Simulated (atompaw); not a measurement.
# Pseudopotential generation for bromine (Br): PAW (atompaw), PBEsol, scalar-relativistic.

- Element: bromine
- Generator: atompaw 4.2.0.5
- Type: PAW
- Functional: PBEsol
- Relativity: scalar-relativistic
- Frozen core: [Ar] 3d10
- Valence charge: 7
- Reference configuration: 4s2 4p5
- Partial waves: 4s (bound): rc 1.45 bohr; 4s channel at -1.15 Ry: rc 1.20 bohr; 4p (bound): rc 1.45 bohr; 4p channel at 0.45 Ry: rc 1.45 bohr; 4d channel at 0.15 Ry: rc 1.35 bohr; 4d channel at 1 Ry: rc 1.35 bohr
- Local potential: bessel scheme, radius 1.35 bohr
- Core correction: smooth core density matched at 1.45 bohr
- Augmentation charge: besselshape compensation charge, radius 1.30 bohr; PAW radius 1.45 bohr; waves and projectors: custom polynom2 7 10 vanderbiltortho

All-electron outer shells of the reference configuration (PBEsol, scalar-relativistic, ld1.x):

| shell | level (eV) | outermost node (bohr) | outermost maximum (bohr) |
| --- | --- | --- | --- |
| 3p | -173.26 | 0.21 | 0.48 |
| 3d | -66.71 | – | 0.43 |
| 4s | -20.13 | 0.67 | 1.41 |
| 4p | -7.85 | 0.70 | 1.66 |

Task: Does the generator finish with these settings?

Result: No. atompaw 4.2.0.5 stopped with "atompaw: The overlap operator has at least one negative eigenvalue!": the overlap operator built from these waves and projectors is not positive definite.

Timing: the atompaw run behind this lasted 7.6 s of wall time on one thread (processor not recorded).
